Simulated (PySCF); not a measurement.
C$_{2}$H$_{7}$AlCl$_{2}$O$_{2}$ (SMILES COC.[OH][Al]([Cl])[Cl]), singlet, geometry from GFN2-xTB (such geometries of metal compounds can be far from the true shape), atoms displaced at random by about 0.03 Å a coordinate. Base run: TPSS/STO-3G, gradient (PySCF).

Input for PySCF:
```python
from pyscf import gto, scf, dft

mol = gto.Mole()
mol.atom = '''
    Al   -0.02497654    0.63197535    0.01298209
    Cl    1.93850365    0.73998912   -0.09826348
    Cl   -0.96873234    0.59916165    1.91971256
    O    -0.87485581    1.46526382   -1.27270422
    H    -1.35976090    2.00097115   -1.72375240
    C    -0.02729718   -1.52419373   -1.90991101
    O    -0.39841260   -1.19647922   -0.56691876
    C    -0.81566817   -2.30196829    0.19828993
    H    -0.81454587   -1.93003783   -2.47593823
    H     0.32534221   -0.57318773   -2.37660647
    H     0.86901728   -2.17667051   -1.86660750
    H    -0.03382512   -3.02425124    0.31187721
    H    -1.67008105   -2.86132232   -0.30831220
    H    -1.01916331   -1.99540729    1.12852299
'''
mol.basis = 'sto-3g'
mol.verbose = 4
mol.build()

mf = dft.RKS(mol)
mf.xc = 'tpss'
mf.kernel()
g = mf.nuc_grad_method()
grad = g.kernel()
```

The coordinate followed is x of atom 3.

The base run was repeated with changes; each row names its change, and settings that it needs were set with it.

```csv
change,dE/dx (Eh/bohr),net force (Eh/bohr)
base,-0.004310,0.000112
density fitting = on,-0.004310,0.000112
grids.level = 1; grid_response = on,-0.004222,0.000000
density fitting = on; auxbasis_response = off,-0.004495,0.001358
conv_tol = 1e-4,-0.004305,0.000112
grid_response = on,-0.004349,0.000000
finite difference step (bohr) = 1e-5; conv_tol = 1e-11,-0.004349,-
grids.level = 1; grid_response = off,-0.004868,0.001790
finite difference step (bohr) = 0.05; conv_tol = 1e-11,-0.004348,-
grids.level = 5; grid_response = on,-0.004334,0.000000
finite difference step (bohr) = 0.01; conv_tol = 1e-11,-0.004349,-
finite difference step (bohr) = 1e-3; conv_tol = 1e-11,-0.004349,-
```

The net force is zero for an exact gradient.
